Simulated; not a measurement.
An input meant for Al₉N₉H₂₆, a nanocrystal cut from wurtzite AlN (hydrogen-capped) (charge 0, singlet; atoms displaced at random, 0.03 Å in each coordinate; with a point charge).

```yaml
crystal:
  periodic: [false, false, false]
  atoms:
    - {symbol: N, position_ang: [0.587958, -3.168824, -0.311633]}
    - {symbol: Al, position_ang: [-0.938018, -2.094624, 0.273469]}
    - {symbol: N, position_ang: [-0.559631, -2.066037, 2.122888]}
    - {symbol: Al, position_ang: [-0.921954, -0.306571, -2.259011]}
    - {symbol: N, position_ang: [-0.807811, -0.335039, -0.358379]}
    - {symbol: Al, position_ang: [-2.250833, 0.443364, 0.130169]}
    - {symbol: Al, position_ang: [-0.751555, -0.354947, 2.921741]}
    - {symbol: N, position_ang: [-2.117405, 0.466483, 2.140556]}
    - {symbol: N, position_ang: [-2.177865, 2.463025, -0.503655]}
    - {symbol: Al, position_ang: [2.411036, -2.361708, 0.247730]}
    - {symbol: Al, position_ang: [2.508794, -0.656951, -2.137093]}
    - {symbol: N, position_ang: [0.991529, 0.530694, -2.721257]}
    - {symbol: N, position_ang: [2.361865, -0.561427, -0.096058]}
    - {symbol: Al, position_ang: [0.571425, 0.450701, 0.094551]}
    - {symbol: N, position_ang: [0.695474, 0.303063, 2.340963]}
    - {symbol: Al, position_ang: [0.672663, 2.193843, -2.341489]}
    - {symbol: N, position_ang: [0.771455, 2.173009, -0.406537]}
    - {symbol: Al, position_ang: [-0.590040, 3.340830, 0.500211]}
    - {symbol: H, position_ang: [1.020773, -4.033198, -0.150055]}
    - {symbol: H, position_ang: [0.881626, -2.961747, -1.297786]}
    - {symbol: H, position_ang: [-2.051932, -3.181520, -0.123078]}
    - {symbol: H, position_ang: [-1.158511, -3.000408, 2.613739]}
    - {symbol: H, position_ang: [0.328189, -2.398712, 2.441036]}
    - {symbol: H, position_ang: [-0.792094, -2.027475, -2.578595]}
    - {symbol: H, position_ang: [-2.298996, 0.357349, -2.704991]}
    - {symbol: H, position_ang: [-3.743959, -0.265031, -0.183798]}
    - {symbol: H, position_ang: [-0.961679, -0.505954, 4.475641]}
    - {symbol: H, position_ang: [-3.052944, 0.473809, 2.629915]}
    - {symbol: H, position_ang: [-1.919543, 1.498697, 2.402524]}
    - {symbol: H, position_ang: [-2.073003, 2.345312, -1.332628]}
    - {symbol: H, position_ang: [-3.090824, 2.710899, -0.171429]}
    - {symbol: H, position_ang: [3.732839, -2.941097, -0.065549]}
    - {symbol: H, position_ang: [2.022488, -2.256515, 2.131227]}
    - {symbol: H, position_ang: [2.146296, -2.012851, -2.812721]}
    - {symbol: H, position_ang: [3.840248, 0.200393, -2.562732]}
    - {symbol: H, position_ang: [0.901393, 0.435049, -3.781138]}
    - {symbol: H, position_ang: [3.256899, 0.017884, 0.121713]}
    - {symbol: H, position_ang: [1.649187, -0.067454, 2.535631]}
    - {symbol: H, position_ang: [0.839419, 1.474624, 2.586467]}
    - {symbol: H, position_ang: [-0.515017, 3.147411, -2.740382]}
    - {symbol: H, position_ang: [2.187009, 2.977172, -2.671120]}
    - {symbol: H, position_ang: [1.738657, 2.589204, -0.028437]}
    - {symbol: H, position_ang: [-0.781009, 2.916256, 2.134940]}
    - {symbol: H, position_ang: [-0.645842, 4.981673, -0.176780]}
basis:
  gaussian: {orbitals: def2-mTZVP, fitting: {mean_field: def2-universal-jkfit}, point_charges: [{charge: 1.00, position_ang: [8.250, 0.048, -0.440]}]}
hamiltonian: {xc: {name: PBE}, dispersion: d3bj}
scf: {omitted_lower_state_checks: [starts]}
relax: {f_tol: 0.001, max_steps: 3}
output: {forces: true}
```

```sh
$ dft run in.yaml --threads 2 --pin off --events-out ev --progress --plain --max-ram 32768MiB --backend cuda --devices 0, --max-vram 18GiB
```

It prints (some lines left out):

```
Functional definition: PBE
2313 factors; integrals over basis functions are off by at most 6.5e-1 eV
mean field evaluation 1: about -73093.6505 eV, gradient 2.1e2 eV
mean field evaluation 2: about -72738.6980 eV, gradient 4.0e2 eV
mean field evaluation 4: about -73169.0373 eV, gradient 4.3e1 eV
mean field evaluation 8: about -73173.6126 eV, gradient 1.0e0 eV
mean field evaluation 16: about -73173.6169 eV, gradient 8.1e-4 eV
mean field -73173.61692466 eV, -2689.0808231221 hartree, gradient 2.9e-5 eV, S^2 0.000000; 0 other end points of the search recorded, 0 dependent functions left out
reference -73173.61702504 eV, -2689.0808268113 hartree; 103, 103 occupied and 344, 344 virtual orbitals, 2313 factors
relax step   1: F+E_penalty+E_count = -73175.89961044 eV  Δ(F+E_penalty+E_count) = +0.000e0 eV  max|allowed force component| = 1.557e1 eV/Å  Δτ_max = 0.0000 Å  (33 SCF iters, accepted)
2313 factors; integrals over basis functions are off by at most 6.1e-1 eV
mean field -73180.52811439 eV, -2689.3348046603 hartree, gradient 1.6e-5 eV, S^2 0.000000; 0 other end points of the search recorded, 0 dependent functions left out
reference -73180.52821591 eV, -2689.3348083912 hartree; 103, 103 occupied and 344, 344 virtual orbitals, 2313 factors
relax step   2: F+E_penalty+E_count = -73182.78669860 eV  Δ(F+E_penalty+E_count) = -6.887e0 eV  max|allowed force component| = 3.636e0 eV/Å  Δτ_max = 0.1943 Å  (36 SCF iters, accepted)
2313 factors; integrals over basis functions are off by at most 6.1e-1 eV
mean field evaluation 32: about -73182.3908 eV, gradient 5.9e-1 eV
mean field -73182.39693534 eV, -2689.4034825636 hartree, gradient 1.3e-5 eV, S^2 0.000000; 0 other end points of the search recorded, 0 dependent functions left out
reference -73182.39703764 eV, -2689.4034863230 hartree; 103, 103 occupied and 344, 344 virtual orbitals, 2313 factors
relax step   3: F+E_penalty+E_count = -73184.64557111 eV  Δ(F+E_penalty+E_count) = -1.859e0 eV  max|allowed force component| = 8.768e-1 eV/Å  Δτ_max = 0.2000 Å  (32 SCF iters, accepted)
Error: geometry relaxation did not converge after 3 steps: max|allowed force component| = 8.77e-1 eV/Å (threshold 1.0e-3). Raise `relax.max_steps` over both its present limit and 3, loosen `relax.f_tol`, or start from a geometry closer to equilibrium. Where this run's directory can be resumed (`checkpoint.write`), a resume goes on for up to `relax.max_steps` more
```

In this input the relaxation is allowed too few steps for its threshold. The SCF steps converged, but the relaxation ran out of steps.

Time and hardware: the run behind this (44 atoms in its input) lasted 15 s of wall time on one NVIDIA H100 GPU, with 2 threads of AMD EPYC 7R13. The host and GPU were shared, and the program was a development build.
